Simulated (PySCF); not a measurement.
Computed with core-valence-separated Tamm–Dancoff BHandHLYP/aug-pcX-1 (pcseg-1 on H, def2-SVPD on P) in PySCF, non-relativistic, gas phase, PBE0-D3(BJ)/def2-SVP geometry. The energies are unshifted.

Main lines of an unknown, eV (oscillator strength): C K: 284.6 (0.004), 284.6 (0.003), 285.3 (0.010), 285.4 (0.014), 285.5 (0.014); B K: 185.7 (0.088), 190.8 (0.010), 191.7 (0.015), 192.1 (0.018). Listed: the first five lines at most of each edge with a tenth or more of its strongest line's intensity; roots within 0.03 eV on the same or equivalent atoms are summed. Only the lowest roots were sought, and the top ones are left out.

Question: Which candidate gives them?
A. `CB(C)P(C)C`
B. `[PH3+][BH2-]C1CCC1`
C. `C(C)CB(C)P`
D. `CC(BP)(C)C`

Answer: D. 

- `CC(C)(C)BP`: C K: 284.6 (0.004), 284.6 (0.003), 285.3 (0.010), 285.4 (0.014), 285.5 (0.014); B K: 185.7 (0.088), 190.8 (0.010), 191.7 (0.015), 192.1 (0.018). First C line listed at 284.6 eV, hole on the methyl carbon; first B line listed at 185.7 eV, hole on the three-coordinate boron.
- `CCCB(C)P`: C K: 284.8 (0.005), 284.9 (0.015), 285.1 (0.009), 285.4 (0.007), 285.5 (0.027); B K: 186.1 (0.090), 191.5 (0.022). First C line listed at 284.8 eV, hole on the sp3 carbon bound to boron; first B line listed at 186.1 eV, hole on the three-coordinate boron.
- `CB(C)P(C)C`: C K: 284.7 (0.012), 285.0 (0.016), 285.5 (0.027), 285.6 (0.050), 285.6 (0.028); B K: 186.0 (0.087), 191.9 (0.010). First C line listed at 284.7 eV, hole on the sp3 carbon bound to boron; first B line listed at 186.0 eV, hole on the three-coordinate boron.
- `[PH3+][BH2-]C1CCC1`: C K: 284.7 (0.013), 285.1 (0.010), 285.2 (0.008), 285.2 (0.022), 285.5 (0.021); B K: 188.3 (0.048), 189.0 (0.006), 189.6 (0.017), 189.9 (0.007), 190.0 (0.010). First C line listed at 284.7 eV, hole on the sp3 carbon bound to boron; first B line listed at 188.3 eV, hole on the four-coordinate boron.

One conformer each; other structures than these candidates weren't tested.

Shape of the structure used: `[CH3:1][C:2]([CH3:3])([CH3:4])[BH:5][PH2:6]`: C1–C2–B5–P6 18°, H–P6–B5–C2 -48°, H–P6–B5–C2 -151°.

Run times: 4 timed runs behind this (inputs of 18 atoms) needed 24 to 50 s of wall time each, on one thread of Arm Neoverse N1 or Arm Neoverse V2. The hosts were shared, so the times are rough.
